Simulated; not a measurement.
U LXIX, 24 electrons, occupied as [Ar] 3d6 (the NIST ground configuration). Calculated with a radial shooting solver on a logarithmic mesh with Libxc functionals: non-relativistic Kohn-Sham, LB94 model potential, spin-polarised, spherical densities, point nucleus; open shells are filled with parallel spins first (spin-orbit coupling, left out, can overturn this in heavy ions); relativity is left out, which matters for an element this heavy.

Unscreened Slater integrals over Kohn-Sham orbitals (hartree). They are taken over the spin-up orbitals.

integral    value
F0(3d,3d)  6.7866
F2(3d,3d)  3.5266
F4(3d,3d)  2.2857
F0(3d,3p)  6.1614
F2(3d,3p)  2.9339
G1(3d,3p)  2.9887
G3(3d,3p)  2.0372
F0(3d,3s)  5.9338
G2(3d,3s)  2.0939
F0(3p,3p)  5.7990
F2(3p,3p)  2.9227
F0(3p,3s)  5.6119
G1(3p,3s)  3.5634
F0(3s,3s)  5.4618

Derived for the open shells (J is the average intra-shell exchange parameter used in DFT+U). 3d: Racah B = F2/49 - 5 F4/441 = 0.04606 hartree, C = 35 F4/441 = 0.1814 hartree, C/B = 3.94, F4/F2 = 0.648, J = (F2 + F4)/14 = 0.4152 hartree.

The run behind this took 0.1 s of wall time on one thread (processor not recorded).
